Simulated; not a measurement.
trans-Cu(NH3)2(malonaldehydate)2 (C₆H₁₂CuN₂O₄), relaxed as a doublet with UKS PBE-D4/def2-SVP, starting from the GFN2-xTB geometry. Force threshold 0.03 eV/Å.

The relaxation made no stability test and no search for a lower SCF solution. No other spin state of charge 0 was run.

Start:

```xyz
25

Cu    0.0003    0.0011   -0.0004
N    -0.6672    1.9813    1.1162
H    -0.5551    1.8992    2.1172
H    -1.6394    2.1490    0.8951
H    -0.0938    2.7390    0.7702
N     0.6605   -1.9840   -1.1140
H     0.5053   -1.9215   -2.1107
H     0.1143   -2.7440   -0.7314
H     1.6434   -2.1339   -0.9307
O     0.9706    1.1222   -1.3612
C     0.4303    1.4816   -2.4233
C    -0.8691    1.2624   -2.8724
C    -1.8295    0.5650   -2.1439
O    -1.7350    0.0254   -1.0265
H     1.0664    2.0634   -3.1140
H    -1.1501    1.6618   -3.8332
H    -2.8160    0.4878   -2.6339
O    -0.9670   -1.1240    1.3606
C    -0.4255   -1.4825    2.4225
C     0.8740   -1.2613    2.8708
C     1.8319   -0.5600    2.1421
O     1.7345   -0.0193    1.0255
H    -1.0596   -2.0666    3.1128
H     1.1565   -1.6613    3.8312
H     2.8192   -0.4808    2.6313
```

Estimate the energy that the relaxation releases and the steps that it takes.

5.1 kcal/mol, in 8 steps; 19 s on 2 threads of AMD EPYC 7R13 on a shared host and a share (18 GiB) of an NVIDIA H100 80GB HBM3. The force fell under the threshold at step 7, but the optimiser went on. No frequencies were taken in this run, so the end may be a saddle point.

Does the start keep its bonding?

By distances, no bond broke or formed. The bond that changes most is Cu1–N6, from 2.37 to 2.32 Å (atoms count from 1).

Predict the relaxed structure.


```tsv
atom	x (Å)	y (Å)	z (Å)
Cu1	-0.001	0.000	0.000
N2	-0.615	1.889	1.197
H3	-0.477	1.823	2.215
H4	-1.609	2.107	1.048
H5	-0.078	2.706	0.879
N6	0.617	-1.887	-1.198
H7	0.469	-1.824	-2.214
H8	0.092	-2.710	-0.874
H9	1.614	-2.095	-1.057
O10	0.961	1.166	-1.369
C11	0.446	1.475	-2.483
C12	-0.854	1.193	-2.957
C13	-1.851	0.542	-2.197
O14	-1.760	0.060	-1.030
H15	1.105	2.055	-3.183
H16	-1.124	1.550	-3.961
H17	-2.854	0.445	-2.690
O18	-0.963	-1.166	1.370
C19	-0.448	-1.476	2.483
C20	0.852	-1.194	2.957
C21	1.849	-0.543	2.197
O22	1.758	-0.061	1.030
H23	-1.106	-2.055	3.182
H24	1.123	-1.552	3.962
H25	2.852	-0.447	2.690
```
Bond lengths: 4 × C–O 1.27 Å; 4 × Cu–O 2.04 Å; 4 × C–C 1.41 Å; 2 × Cu–N 2.32 Å; 6 × C–H 1.10 to 1.12 Å; 6 × H–N 1.03 Å.
